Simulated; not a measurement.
Es3+, 96 electrons, occupied as [Hg] 5f10 6p5 7p1 (not the ground configuration). All-electron calculation, Dirac Kohn-Sham, LDA (Slater exchange, Perdew-Wang correlation), spin-unpolarised, spherical densities, point nucleus; open shells fill j = l - 1/2 first. Program: a radial shooting solver on a logarithmic mesh with Libxc functionals.

Unscreened Slater integrals over Kohn-Sham orbitals (hartree). Large and small components are both included. Empty in this configuration: 6d3/2.

integral,value
"F0(7p1/2,7p1/2)",0.27273
"F0(7p1/2,5f7/2)",0.34614
"G4(7p1/2,5f7/2)",0.018808
"F0(7p1/2,5f5/2)",0.34699
"G2(7p1/2,5f5/2)",0.019946
"F0(7p1/2,6p3/2)",0.33094
"G2(7p1/2,6p3/2)",0.029408
"F0(7p1/2,6d3/2)",0.31358
"G1(7p1/2,6d3/2)",0.093153
"F0(5f7/2,5f7/2)",0.83028
"F2(5f7/2,5f7/2)",0.41228
"F4(5f7/2,5f7/2)",0.26918
"F6(5f7/2,5f7/2)",0.19764
"F0(5f7/2,5f5/2)",0.84123
"F2(5f7/2,5f5/2)",0.41787
"F4(5f7/2,5f5/2)",0.27298
"G2(5f7/2,5f5/2)",0.41720
"G4(5f7/2,5f5/2)",0.27262
"G6(5f7/2,5f5/2)",0.20024
"F0(5f7/2,6p3/2)",0.63584
"F2(5f7/2,6p3/2)",0.27281
"G2(5f7/2,6p3/2)",0.16777
"G4(5f7/2,6p3/2)",0.12575
"F0(5f7/2,6d3/2)",0.50274
"F2(5f7/2,6d3/2)",0.17135
"G3(5f7/2,6d3/2)",0.073362
"G5(5f7/2,6d3/2)",0.055795
"F0(5f5/2,5f5/2)",0.85262
"F2(5f5/2,5f5/2)",0.42403
"F4(5f5/2,5f5/2)",0.27723
"F0(5f5/2,6p3/2)",0.64010
"F2(5f5/2,6p3/2)",0.26982
"G2(5f5/2,6p3/2)",0.16006
"G4(5f5/2,6p3/2)",0.12086
"F0(5f5/2,6d3/2)",0.50478
"F2(5f5/2,6d3/2)",0.16767
"G1(5f5/2,6d3/2)",0.088403
"G3(5f5/2,6d3/2)",0.068941
"F0(6p3/2,6p3/2)",0.55589
"F2(6p3/2,6p3/2)",0.30529
"F0(6p3/2,6d3/2)",0.46564
"F2(6p3/2,6d3/2)",0.23538
"G1(6p3/2,6d3/2)",0.27595
"G3(6p3/2,6d3/2)",0.17318
"F0(6d3/2,6d3/2)",0.41260
"F2(6d3/2,6d3/2)",0.22266

Timing: the calculation behind this needed 0.34 s on one thread (processor not recorded).
